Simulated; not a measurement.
Reaction (cleavage of the B–Si bond): `B[SiH2][SiH2]O` + `C=C([SiH3])S` → `BSC(=C)[SiH3]` + `O[SiH2][SiH3]`

Gas-phase electronic energies from the program, PBE0-D4/def2-TZVP geometries. CBS: MP2 limit from def2 TZ/QZ plus the TZ coupled-cluster correction, frozen cores. DFT in def2-TZVPP. B3LYP here is the variant with VWN-RPA as its local correlation; programs differ in this. Each species was taken in one conformer, which may not be the lowest.

`B[SiH2][SiH2]O`:

Cartesian coordinates in Å:
```
B 0.905 -1.490 -1.407
Si 0.586 -0.760 0.417
Si -0.907 1.050 0.127
O -1.256 1.788 1.565
H 1.751 -1.027 -2.114
H 0.201 -2.342 -1.862
H -0.046 -1.717 1.368
H 1.807 -0.190 1.059
H -2.211 0.584 -0.405
H -0.312 2.013 -0.844
H -0.518 2.089 2.097
```

`C=C([SiH3])S`:

Cartesian coordinates in Å:
```
C -1.024 0.977 -0.196
C -0.139 -0.005 -0.377
Si 0.949 -0.566 1.043
S 0.114 -0.859 -1.885
H -1.124 1.460 0.770
H -1.675 1.334 -0.990
H 2.382 -0.391 0.695
H 0.711 -2.003 1.338
H 0.607 0.261 2.227
H -0.802 -0.208 -2.624
```

`BSC(=C)[SiH3]`:

Z-matrix (Å, degrees):
```
Si
C 1 1.873
H 1 1.484 2 111.3
H 1 1.486 2 105.9 3 -119.0
H 1 1.484 2 111.3 3 122.0
S 2 1.768 1 122.7 3 -61.2
C 2 1.334 1 120.3 3 118.9
B 6 1.753 2 107.8 1 0.2
H 7 1.085 2 120.9 1 -0.0
H 7 1.087 2 122.2 1 180.0
H 8 1.191 6 115.1 2 -180.0
H 8 1.191 6 122.5 2 0.0
```

`O[SiH2][SiH3]`:

Z-matrix (Å, degrees):
```
Si
Si 1 2.347
O 1 1.654 2 112.4
H 1 1.484 2 110.6 3 117.6
H 1 1.493 2 108.5 3 -123.5
H 2 1.489 1 110.0 3 177.8
H 2 1.491 1 110.1 3 58.6
H 2 1.488 1 111.4 3 -61.5
H 3 0.958 1 117.6 2 -58.8
```

Is it downhill or uphill in electronic energy at CCSD(T)/CBS, and by how much? (Estimate.)

The program gave: Downhill: ΔE = -122.6 kJ/mol.

What do these levels give: PBE-D4, r2SCAN-D4, B3LYP-D4, ωB97X-V, ωB97M-V, B2PLYP, PBE, B3LYP, SCS-MP2/def2-TZVPP, CCSD/def2-TZVPP, HF/def2-QZVPP, MP2/def2-QZVPP? (Estimate.)

The program gave: PBE-D4 -118.6, r2SCAN-D4 -120.9, B3LYP-D4 -121.5, ωB97X-V -119.7, ωB97M-V -123.8, B2PLYP -123.2, PBE -116.6, B3LYP -118.3, SCS-MP2/def2-TZVPP -125.9, CCSD/def2-TZVPP -119.3, HF/def2-QZVPP -115.3, MP2/def2-QZVPP -130.1 kJ/mol.

Largest T1 diagnostic among the species: 0.014.

The D4 term adds −3.3 kJ/mol with B3LYP and −1.7 kJ/mol with PBE0; it sums over pairs of atoms, weighted by their polarisabilities, and B3LYP, whose exchange is more repulsive, gets the larger term. In def2-TZVPP, CCSD(T) changes the Hartree–Fock value by −7.1 kJ/mol (the triples alone add −3.1 kJ/mol) and MP2 changes it by −14.6 kJ/mol.

Wall-clock times of runs on species here (9 to 12 atoms): PBE-D4/def2-TZVPP single point (4 runs), 2.2 to 4.1 s each on 2 to 4 threads; B3LYP-D4/def2-TZVPP single point (4 runs), 3.7 to 9.5 s each on 2 to 4 threads; wB97X-V/def2-TZVPP single point (4 runs), 6.5 to 14 s each on 2 to 4 threads; wB97M-V/def2-TZVPP single point (4 runs), 8.5 to 20 s each on 2 to 4 threads; MP2/def2-QZVPP single point (4 runs), 11 to 41 s each on 2 to 4 threads; PBE0-D4/def2-TZVP vibrational analysis (3 runs), 80 s to 3.8 min each on 2 threads. They ran on various AMD EPYC and Arm Neoverse processors (where recorded). Some hosts were shared, and the program was a development build.
